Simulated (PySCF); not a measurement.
HIPb (SMILES [I][PbH]), singlet, geometry from GFN2-xTB (such geometries of metal compounds can be far from the true shape) (core potentials on I, Pb).

PySCF was given this input:
```python
from pyscf import gto, scf, dft, tdscf

mol = gto.M(
    atom='''
Pb   -0.623154   -0.475821    0.713820
H    -1.827872   -1.129591   -0.525549
I     0.998613    0.757488   -1.094485
''',
    basis='def2-svp',
    ecp={'I': 'def2-svp', 'Pb': 'def2-svp'},
    charge=0,
    spin=0,
    verbose=3,
)

mf = dft.RKS(mol)
mf.xc = 'camb3lyp'
mf.kernel()
td = mf.TDA()
td.nstates = 5
td.kernel()
td.analyze(verbose=3)
```

Q: What does this run give for the HOMO energy, excitation energies found, lowest excitation energy found, number of basis functions, total energy, Mulliken (on the basis functions themselves) charges in atom order?

A: 
| Item | Value |
|---|---|
| HOMO energy | -7.81 eV |
| excitation energies found | 2.53, 3.67, 4.08, 4.31, 4.78 eV |
| lowest excitation energy found | 2.53 eV |
| number of basis functions | 57 |
| total energy | -491.1696 Eh |
| Mulliken (on the basis functions themselves) charges in atom order | Pb1 0.42, H2 -0.14, I3 -0.27 |

Q: Roughly what does it cost on one core?

A: very roughly 25 core-seconds.
